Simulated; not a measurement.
C2H7BOSi can be A, `C=C(O)B[SiH3]`, or B, `CC1B[SiH2]O1`.

Program: an electronic-structure code. Geometries: PBE0-D4/def2-TZVP. ΔE: electronic, gas phase. CBS: MP2 limit from def2 TZ/QZ plus the TZ coupled-cluster correction, frozen cores. Functionals use def2-TZVPP. B3LYP here is the variant with VWN-RPA as its local correlation; programs differ in this. Each species was taken in one conformer, which may not be the lowest.

Q: Which isomer does CCSD(T)/CBS put lower? Give the gap. (Estimate.)

A: the program gave: B, by 65.7 kJ/mol.

Q: Give E(B) − E(A) in kJ/mol with ωB97M-V, B3LYP-D4, CCSD(T)/def2-TZVPP, HF/def2-TZVPP, PBE0-D4, CCSD/def2-TZVPP, B3LYP. (An estimate is asked.)

A: Computed: ωB97M-V -69.2, B3LYP-D4 -50.7, CCSD(T)/def2-TZVPP -62.4, HF/def2-TZVPP -64.2, PBE0-D4 -63.7, CCSD/def2-TZVPP -67.5, B3LYP -48.5. None reverses the order clearly.

Largest T1 diagnostic: 0.014.

From PBE to PBE0 (25 % exact exchange), in def2-TZVPP and without D4, E(B) − E(A) moves by −14.7 kJ/mol.

Wall times of runs on species here (12 atoms): PBE0-D4/def2-TZVPP single point (2 runs), 2.8 to 3.7 s each; PBE0-D4/def2-TZVP vibrational analysis, 3.8 min. They ran on 4 threads of Arm Neoverse V1 (where recorded). Some hosts were shared, so the times are rough. The program was a development build.
